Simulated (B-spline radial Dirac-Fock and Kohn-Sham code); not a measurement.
**Widths and yields of inner-shell holes in Cf**

System: the free californium atom in the configuration [Rn] 5f10 7s2.

The run's input, task.json:

```json
{"items": [{
  "Z": 98,
  "q": 0,
  "cfg": [[1, 0, 2], [2, 0, 2], [2, 1, 6], [3, 0, 2], [3, 1, 6], [3, 2, 10], [4, 0, 2], [4, 1, 6], [4, 2, 10], [4, 3, 14], [5, 0, 2], [5, 1, 6], [5, 2, 10], [5, 3, 10], [6, 0, 2], [6, 1, 6], [7, 0, 2]],
  "A": 251,
  "rrms": 5.8435,
  "do": ["binding", "quiet", "decay"],
  "holes": ["K", "L1", "L2", "L3", "M1", "M2", "M3", "M4", "M5", "N1", "N2", "N3", "N4", "N5", "N6", "N7"]
}]}
```

Run with: `python xray_run.py task.json out`

Level of theory: independent-particle rates on relativistic LDA orbitals of the hole state (multipoles up to L = 3, Coulomb Auger matrix elements, transition energies from Dirac-Fock); a B-spline atomic structure program.

Partial widths are in eV. Coster-Kronig decay leaves a hole in the same principal shell; its rates are the weakest part of the model, often 1.5 to 2.5 times too large and more for N holes. Holes without an open Auger channel, or with an unreliable SCF state, are not listed.

```tsv
hole	radiative	Auger	Coster-Kronig	total	fluorescence yield	lifetime (fs)
1s	117	2.31	0	119	0.981	0.00552
2s	3.41	2.33	11.4	17.2	0.198	0.0383
2p1/2	5.81	3.15	2.49	11.4	0.508	0.0575
2p3/2	4.81	4.92	0	9.73	0.494	0.0677
3s	0.172	1.81	18.3	20.3	0.00846	0.0325
3p1/2	0.182	1.90	13.6	15.7	0.0116	0.0419
3p3/2	0.205	2.79	8.77	11.8	0.0174	0.0559
3d3/2	0.279	3.86	0.411	4.55	0.0612	0.145
3d5/2	0.255	4.16	0	4.42	0.0578	0.149
4s	0.0112	0.562	15.0	15.6	0.000721	0.0422
4p1/2	0.0136	0.600	11.8	12.4	0.00110	0.0530
4p3/2	0.00932	0.688	8.79	9.49	0.000982	0.0693
4d3/2	0.00640	0.824	6.09	6.92	0.000925	0.0952
4d5/2	0.00493	0.942	5.65	6.60	0.000747	0.0997
4f5/2	0.000218	0.656	0.000550	0.657	?	?
4f7/2	0.000193	0.734	0	0.734	0.000264	0.897
```

Q: What are the fluorescence yield and the lifetime of the 4f5/2 hole?

A: The yield is the radiative width over the total, 0.000331, and the lifetime is ħ/Γ = 1.00 fs.

Values without a named source are computed, but for edge energies of neutral atoms, which are taken from tables.
